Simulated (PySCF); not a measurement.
Species: C5H11NSi.
Atom-mapped SMILES: `[CH3:1][N:2]([SiH3:3])[C@:4]12[CH2:5][C@H:6]1[CH2:7]2`

Geometry (GFN2-xTB, Å), atoms numbered from 1 in this order:
```xyz
18
C5H11NSi angstrom
C      1.230    1.629    0.175
N      0.777    0.277   -0.077
Si     1.755   -1.041   -0.596
C     -0.587    0.097    0.139
C     -1.366   -0.333    1.350
C     -1.541   -1.027    0.032
C     -1.770    0.213   -0.781
H      0.715    2.337   -0.483
H      1.029    1.917    1.211
H      2.299    1.695   -0.007
H      1.762   -2.109    0.412
H      1.238   -1.586   -1.857
H      3.091   -0.477   -0.775
H     -0.827   -0.861    2.127
H     -2.165    0.300    1.724
H     -1.484   -2.057   -0.244
H     -1.577    0.157   -1.845
H     -2.589    0.874   -0.517
```

Probes without a nucleus sit at each ring's centroid and 1 Å off its mean plane on both sides; NICS is minus the shielding there, NICSzz its component along the normal. Level: GIAO PBE0/pcSseg-1 (PySCF, non-relativistic, gas phase) on the GFN2-xTB geometry, one conformer.

Ring bond lengths (Å), with Mayer bond orders in brackets: C4–C5 1.503 (0.98), C5–C6 1.500 (0.95), C6–C4 1.478 (0.86); C4–C6 1.478 (0.86), C6–C7 1.500 (0.95), C7–C4 1.503 (0.98).

Q: What do the NICS probes read (ppm)?

A: 
```tsv
ring	type	NICS(0)	NICS(1), two faces	NICS(1)zz, two faces	rms pucker (Å)	centre to ring atoms, mean (Å)
C4–C5–C6	3-membered carbocycle; formal bonds all single	-45.6	-6.5 / -14.5	-18.0 / -21.4	0.00	0.86
C4–C6–C7	3-membered carbocycle; formal bonds all single	-45.7	-14.5 / -6.5	-21.4 / -18.0	0.00	0.86
```

Q: What do they say, and how far can they be read as aromaticity?

A: 
- C4–C5–C6: mean NICS(1)zz -19.7 ppm, shielded. C4, C5, C6 have four or more neighbours; no verdict on aromaticity is drawn. The two faces differ by 3.4 ppm, so no symmetry operation interchanges them. NICS(0) lies 35 ppm below the mean NICS(1).
- C4–C6–C7: mean NICS(1)zz -19.7 ppm, shielded. C4, C6, C7 have four or more neighbours, so the value isn't read as a sign of a π ring current. The two faces differ by 3.4 ppm, so no symmetry operation interchanges them. NICS(0) lies 35 ppm below the mean NICS(1).

Q: At the first NICS(1) probe listed for ring C4–C5–C6, 1 Å off the ring, how large is the induced field along the normal in 1 T applied along it?

A: NICSzz × B0 = -18.0 ppm × 1 T = -18 μT, against the applied field.

Q: Give the inner angles of the rings and the Hirshfeld charges of the ring atoms.

A: 
- C4–C5–C6: C4 60.4° (+0.042 e), C5 59.0° (-0.089 e), C6 60.6° (-0.056 e); sum 180.0° against 180° for a flat convex ring.
- C4–C6–C7: C4 60.4° (+0.042 e), C6 60.6° (-0.056 e), C7 59.0° (-0.089 e); sum 180.0° against 180° for a flat convex ring.

Q: How shielded are the nuclei of the rings and their hydrogens (means over atoms taken as equivalent)?

A: 
```json
{"atoms": "C4", "environment": "sp3 carbon bound to nitrogen", "σ isotropic (ppm)": "153.0", "principal values of the symmetric part, first atom (ppm)": "114.9, 157.8, 186.4"}
{"atoms": "C5 (×2)", "environment": "three-membered-ring carbon", "σ isotropic (ppm)": "154.3", "principal values of the symmetric part, first atom (ppm)": "137.2, 144.5, 181.6"}
{"atoms": "C6", "environment": "sp3 carbon at a ring junction", "σ isotropic (ppm)": "178.7", "principal values of the symmetric part, first atom (ppm)": "152.9, 188.4, 194.8"}
{"atoms": "H14 (×2)", "environment": "methylene hydrogen", "σ isotropic (ppm)": "30.35", "principal values of the symmetric part, first atom (ppm)": "25.3, 26.8, 39.0"}
{"atoms": "H15 (×2)", "environment": "methylene hydrogen", "σ isotropic (ppm)": "31.21", "principal values of the symmetric part, first atom (ppm)": "26.0, 27.8, 39.8"}
{"atoms": "H16", "environment": "methine hydrogen", "σ isotropic (ppm)": "29.37", "principal values of the symmetric part, first atom (ppm)": "25.2, 26.2, 36.7"}
```

Time and hardware: the PBE0/pcSseg-1 NMR shielding run behind this (18 atoms in its input) took 52 s (wall time) on one thread of Arm Neoverse N1, with a peak memory of 0.82 GiB. The host was shared, so the time is rough.
